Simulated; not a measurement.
Reactions of C2H7BZn, SMILES `B[CH](C)[ZnH]`.

Calculated with an electronic-structure code (gas phase, PBE0-D4/def2-TZVP geometries, no zero-point term in ΔE). CCSD(T)/CBS adds triple-zeta CCSD(T) − MP2 to the extrapolated MP2 energy (def2 sets, frozen cores). This one scheme is used for every species. Functionals use def2-TZVPP. For Ge outer-core shells are correlated without core-valence functions, which leaves a few kJ/mol of doubt a bond. Scalar relativity is left out up to krypton. Each species was taken in one conformer, which may not be the lowest. Close contacts that the SMILES don't draw, and that count in the energies: Cl···B 2.33 Å in `B[Si](O)([SiH3])Cl`; Zn···N 2.18 Å in `NB([SiH3])[O][ZnH]`.

```json
{"reaction": "`B[CH](C)[ZnH]` + `OB(F)CF` → `BCB(O)F` + `C[CH](F)[ZnH]`", "MP2/CBS(def2) (kJ/mol)": "41", "HF/CBS(def2) (kJ/mol)": "25", "ωB97M-V (kJ/mol)": "36", "CCSD/CBS(def2) (kJ/mol)": "36"}
{"reaction": "`B[CH](C)[ZnH]` + `C[N](C)[GeH3]` → `C[N](C)[ZnH]` + `B[CH](C)[GeH3]`", "MP2/CBS(def2) (kJ/mol)": "9", "HF/CBS(def2) (kJ/mol)": "15", "ωB97M-V (kJ/mol)": "13", "CCSD/CBS(def2) (kJ/mol)": "10"}
{"reaction": "`B[CH](C)[ZnH]` + `O[Si](F)([SiH3])Cl` → `B[Si](O)([SiH3])Cl` + `C[CH](F)[ZnH]`", "MP2/CBS(def2) (kJ/mol)": "355", "HF/CBS(def2) (kJ/mol)": "357", "ωB97M-V (kJ/mol)": "330", "CCSD/CBS(def2) (kJ/mol)": "343"}
{"reaction": "`B[CH](C)[ZnH]` + `CC1=C[SiH2]1` → `[ZnH][C]1=C[SiH2]1` + `BC(C)C`", "MP2/CBS(def2) (kJ/mol)": "35", "HF/CBS(def2) (kJ/mol)": "16", "ωB97M-V (kJ/mol)": "35", "CCSD/CBS(def2) (kJ/mol)": "31"}
{"reaction": "`B[CH](C)[ZnH]` + `COB(N)[SiH3]` → `NB([SiH3])[O][ZnH]` + `BC(C)C`", "MP2/CBS(def2) (kJ/mol)": "-55", "HF/CBS(def2) (kJ/mol)": "-71", "ωB97M-V (kJ/mol)": "-47", "CCSD/CBS(def2) (kJ/mol)": "-59"}
{"reaction": "`B[CH](C)[ZnH]` + `[NH2][GeH3]` → `[NH2][ZnH]` + `B[CH](C)[GeH3]`", "MP2/CBS(def2) (kJ/mol)": "-6", "HF/CBS(def2) (kJ/mol)": "7", "ωB97M-V (kJ/mol)": "2", "CCSD/CBS(def2) (kJ/mol)": "-3"}
{"reaction": "`B[CH](C)[ZnH]` + `N=C=O` → `BN=C=O` + `C[CH2][ZnH]`", "MP2/CBS(def2) (kJ/mol)": "-51", "HF/CBS(def2) (kJ/mol)": "-81", "ωB97M-V (kJ/mol)": "-52", "CCSD/CBS(def2) (kJ/mol)": "-55"}
{"reaction": "`B[CH](C)[ZnH]` + `OB[SiH2][AlH2]` → `BOB[SiH2][AlH2]` + `C[CH2][ZnH]`", "MP2/CBS(def2) (kJ/mol)": "-51", "HF/CBS(def2) (kJ/mol)": "-80", "ωB97M-V (kJ/mol)": "-54", "CCSD/CBS(def2) (kJ/mol)": "-57"}
{"reaction": "`B[CH](C)[ZnH]` + `BCO[SiH3]` → `[SiH3]O[CH2][ZnH]` + `BC(B)C`", "MP2/CBS(def2) (kJ/mol)": "46", "HF/CBS(def2) (kJ/mol)": "37", "ωB97M-V (kJ/mol)": "45", "CCSD/CBS(def2) (kJ/mol)": "43"}
{"reaction": "`B[CH](C)[ZnH]` + `C=C(S)Cl` → `BSC(=C)Cl` + `C[CH2][ZnH]`", "MP2/CBS(def2) (kJ/mol)": "-42", "HF/CBS(def2) (kJ/mol)": "-42", "ωB97M-V (kJ/mol)": "-37", "CCSD/CBS(def2) (kJ/mol)": "-39"}
```

Give the CCSD(T)/CBS values in the same order. (Best estimate.)

Computed: 39, 11, 340, 34, -56, -2, -49, -52, 46, -39 kJ/mol.

Largest T1 diagnostic: 0.018, for `N=C=O`.

Wall-clock times of runs on species here (4 to 13 atoms): PBE0-D4/def2-TZVPP single point (26 runs), 1.1 to 6 s each; B97M-V/def2-TZVPP single point (20 runs), 2.9 to 14 s each; wB97M-V/def2-TZVPP single point (26 runs), 4 to 21 s each; PBE0-D4/def2-TZVP relaxation (26 runs), 9 s to 2.9 min each; CCSD(T)/def2-TZVPP single point (18 runs), 3.2 s to 9.4 min each; PBE0-D4/def2-TZVP vibrational analysis (20 runs), 16 s to 5.3 min each. They ran on 2 to 4 threads of various AMD EPYC, Arm Neoverse and Intel Xeon processors (where recorded). Some hosts were shared with other jobs. The program was a development build.
